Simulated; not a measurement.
Cost and result for the atomization energy of `C[Si](F)(Cl)Br` (8 atoms, 7 bonds).

Charge 0, multiplicity 1. Correlated methods include outer-core shells of Br, which these sets cover unevenly. Scalar relativity is left out up to krypton. Geometry: relaxed with PBE0-D4/def2-TZVP. Program: an electronic-structure code. All runs use 4 threads of a server CPU on a shared host. Times are those of one run each, without the atoms' runs, and a repeat can differ threefold. Electronic energies, without spin–orbit coupling; frozen cores. CCSD(T)/CBS adds CCSD(T) − MP2 in def2-TZVPP to the MP2 limit, and its time is that of the two runs behind it. T1 = 0.009. With those shells the extrapolation isn't a true limit.

CCSD(T)/CBS is a level of theory with its own doubt, some kJ/mol a heavy atom from the limit and from the frozen cores, so smaller differences don't rank the functionals.

| level | functions | wall time | atomization (kJ/mol) | difference from CCSD(T)/CBS | per bond |
| --- | --- | --- | --- | --- | --- |
| LDA (SPW92)/def2-TZVPP | 236 | 1.4 s | 3370.7 | 383.9 | 54.8 |
| BLYP-D4/def2-TZVPP | 236 | 2.2 s | 2928.9 | -57.9 | -8.3 |
| revPBE-D4/def2-TZVPP | 236 | 2.3 s | 2934.7 | -52.1 | -7.4 |
| BHLYP-D4/def2-TZVPP | 236 | 4.1 s | 2878.8 | -108.0 | -15.4 |
| B2PLYP/def2-TZVPP | 236 | 6 s | 2925.2 | -61.6 | -8.8 |
| r2SCANh-D4/def2-TZVPP | 236 | 7 s | 2973.7 | -13.1 | -1.9 |
| CCSD(T)/def2-SVP | 111 | 7 s | 2754.4 | -232.4 | -33.2 |
| ωB97X-V/def2-TZVPP | 236 | 9 s | 2978.9 | -7.9 | -1.1 |
| B97M-V/def2-TZVPP | 236 | 11 s | 2988.7 | 1.9 | 0.3 |
| ωB97M-V/def2-TZVPP (with forces) | 236 | 14 s | 2979.1 | -7.7 | -1.1 |
| MP2/def2-QZVPP | 433 | 22 s | 3035.1 | 48.3 | 6.9 |
| CCSD(T)/def2-TZVPP | 236 | 3.4 min | 2893.8 | -93.0 | -13.3 |
| CCSD(T)/CBS(def2) | – | 3.7 min | 2986.8 | 0.0 | 0.0 |

The D4 term adds +38.8 kJ/mol with B3LYP and +20.2 kJ/mol with PBE0; it sums over pairs of atoms, weighted by their polarisabilities, and B3LYP, whose exchange is more repulsive, gets the larger term. From PBE to PBE0 (25 % exact exchange), in def2-TZVPP and without D4, the atomization energy moves by −35.3 kJ/mol: exact exchange takes away binding that semilocal exchange gives to molecules. In def2-TZVPP, CCSD(T) changes the Hartree–Fock value by +648.5 kJ/mol (the triples alone add +45.5 kJ/mol) and MP2 changes it by +734.5 kJ/mol; breaking electron pairs costs correlation energy, which Hartree–Fock lacks.

B3LYP here is the variant with VWN-RPA as its local correlation; programs differ in this.
